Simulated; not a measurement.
Question: Charge is removed step by step from the 3d level of neutral selenium, starting from [Ar] 3d10 4s2 4p4. Code: a radial shooting solver on a logarithmic mesh with Libxc functionals. Model: scalar-relativistic Kohn-Sham, r2SCAN, spin-unpolarised, spherical densities, finite nucleus; meta-GGA in the generalised Kohn-Sham scheme; Fermi nuclear charge, rms radius 4.14 fm. At the starting occupation the eigenvalue is -54.239 eV. Estimate the energy to remove one whole electron from this level, the eigenvalue at the end, and how far E(n) bends from a straight line.

Answer: Delta-SCF 65.255 eV; final eigenvalue -76.869 eV; the deviation from the straight line is -2.831 eV at 0.5 electron removed, the largest on the grid computed. Slater's transition state (half an electron removed) gives 65.133 eV. Integrating minus the eigenvalue over the occupation (Janak's theorem) gives 65.273 eV. In this scalar-relativistic scheme the density is built from large components alone, so the theorem holds only approximately. The mean slope of the eigenvalue, de/dn, is 22.6 eV per electron.

Cost: 11 timed runs behind this took 0.07 to 0.08 s of wall time each (median 0.07 s), on one thread (processor not recorded).
